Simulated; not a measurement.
Isomers of C$_{2}$H$_{7}$AlSn, relaxed with PBE0-D4/def2-TZVP; electronic energies, one conformer each and not always the lowest. Functionals use def2-TZVPP; CBS adds triple-zeta CCSD(T) − MP2 to the MP2 limit of def2-TZVPP and def2-QZVPP.

Elements past krypton have def2 core potentials. Outer-core shells of Sn are correlated without core-valence functions. Spin–orbit coupling is left out.

(1) Order them by energy at frozen-core CCSD(T)/CBS, lowest first. (Estimate.)
A. `C=[C]([AlH2])[SnH3]`
B. `[CH3][Al]1[CH2][SnH2]1`
C. `[AlH2]/[CH]=[CH]/[SnH3]`

(2) How do PBE0-D4, r2SCAN-D4, MP2/CBS(def2), B2PLYP place them (kcal/mol, against `[CH3][Al]1[CH2][SnH2]1`)? (An estimate is asked.)

## Answers

(1) B (0.0 kcal/mol), A (16.7 kcal/mol), C (19.1 kcal/mol).

(2) The calculation gave: 
```csv
isomer,PBE0-D4,r2SCAN-D4,MP2/CBS(def2),B2PLYP
`C=[C]([AlH2])[SnH3]`,21.1,20.8,19.6,15.9
`[AlH2]/[CH]=[CH]/[SnH3]`,23.0,22.7,22.5,17.6
```

Wall-clock times of runs on species here: CCSD(T)/def2-TZVPP single point (3 runs), 38 s to 3.4 min each. They ran on 4 threads of various Arm Neoverse and Intel Xeon processors. Shared hosts; development build.
